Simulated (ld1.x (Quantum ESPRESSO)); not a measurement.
## Pseudopotential generation for caesium: PAW, PBE, scalar-relativistic.

| Item | Value |
| --- | --- |
| Element | Cs |
| Generator | ld1.x (Quantum ESPRESSO) 7.5 |
| Type | PAW |
| Functional | PBE |
| Relativity | scalar-relativistic |
| Frozen core | [Xe] |
| Valence charge | 1 |
| Reference configuration | 5d0 6s0.5 6p0.5 |
| Partial waves | 6s (bound): rcut 3.30, rcutus 3.95 bohr; 6s channel at 1 Ry: rcut 3.30, rcutus 3.95 bohr; 6p (bound): rcut 3.50, rcutus 4.40 bohr; 6p channel at 3.15 Ry: rcut 3.50, rcutus 4.40 bohr; 5d (bound, empty): rcut 2.65, rcutus 3.25 bohr; 5d channel at 0.65 Ry: rcut 2.65, rcutus 3.25 bohr |
| Local potential | all-electron potential smoothed inside 2.50 bohr (lloc = -1) |
| Core correction | Bessel-smoothed model core inside 3.10 bohr |
| Augmentation charge | GAUSS, radius 2.30 bohr |

(1) Does this generation succeed?

Results:

(1) No. ld1.x (Quantum ESPRESSO) 7.5 stopped with "new_paw_hamiltonian: negative rho": the spherical valence density built from the smooth waves and the augmentation charge turned negative at some radius.

The run behind this lasted 0.15 s of wall time on one thread (processor not recorded).
